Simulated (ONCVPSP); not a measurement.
# Cm (Z = 96), ONCV: configuration errors across variants

| Item | Value |
| --- | --- |
| Element | curium |
| Generator | ONCVPSP 4.0.1 |
| Type | optimised norm-conserving Vanderbilt (ONCV) |
| Functional | PBE |
| Relativity | scalar-relativistic |
| Frozen core | [Xe] 4f14 5d10 |
| Valence charge | 18 |
| Reference configuration | 5f7 6s2 6p6 6d1.5 7s1.5 |
| Partial waves | 6s+7s: rc 2.30 bohr, ncon 3, nbas 8, qcut 5.3 1/bohr, 2 projectors; 6p: rc 1.90 bohr, ncon 4, nbas 9, qcut 4.5 1/bohr, 3 projectors, debl 0.6 Ha; 6d: rc 3.60 bohr, ncon 4, nbas 9, qcut 4.4 1/bohr, 1 projector; 5f: rc 1.05 bohr, ncon 3, nbas 8, qcut 10.3 1/bohr, local |
| Local potential | the f channel |
| Core correction | none |

In the p channel the program set the typed energies aside and used -0.940, 0.250, 0.850 Ha.

All-electron excitation energies from the reference (eV): (1) 5f7 6s2 6p6 6d1 7s2 -1.274; (2) 5f7 6s2 6p6 6d1 7s1 5.868; (3) 5f7 6s2 6p6 6d1 7s0 18.700; (4) 5f7 6s2 6p6 6d1 7s1 7p1 2.273.

A true bound ghost makes a file unfit for plane-wave use even where its test errors are small: the radial tests pick states by their node count and pass the ghost by.

Errors AE − PS in meV (a dash: test not solved or not reliable):

```json
{"change": "base", "(1)": "+0.2", "(2)": "-2.7", "(3)": "-9.7", "(4)": "-0.3", "bound ghosts": "s, d", "GHOST(+) flags above zero": "p"}
{"change": "s: rc 1.7", "(1)": "+0.7", "(2)": "-2.9", "(3)": "-10", "(4)": "-0.6", "bound ghosts": "s, d", "GHOST(+) flags above zero": "p"}
{"change": "s: rc 2.26", "(1)": "+0.2", "(2)": "-2.7", "(3)": "-9.7", "(4)": "-0.3", "bound ghosts": "s, d", "GHOST(+) flags above zero": "p"}
{"change": "s: rc 2.64", "(1)": "+0.1", "(2)": "-2.6", "(3)": "-9.6", "(4)": "-0.2", "bound ghosts": "s, d", "GHOST(+) flags above zero": "p"}
{"change": "s: rc 3.02", "(1)": "0.0", "(2)": "-2.5", "(3)": "-9.9", "(4)": "-0.1", "bound ghosts": "s, d", "GHOST(+) flags above zero": "p"}
{"change": "s: rc 3.22", "(1)": "0.0", "(2)": "-2.5", "(3)": "-10", "(4)": "-0.1", "bound ghosts": "s, d", "GHOST(+) flags above zero": "p"}
```

Question: Give the same row for: s: rc 2.

Answer: +0.4, -2.7, -10, -0.5; bound ghosts: s, d; GHOST(+) flags above zero: p.

Time and hardware: 7 timed runs behind this needed 4.9 to 5.4 s of wall time each (median 5 s), on one thread (processor not recorded).
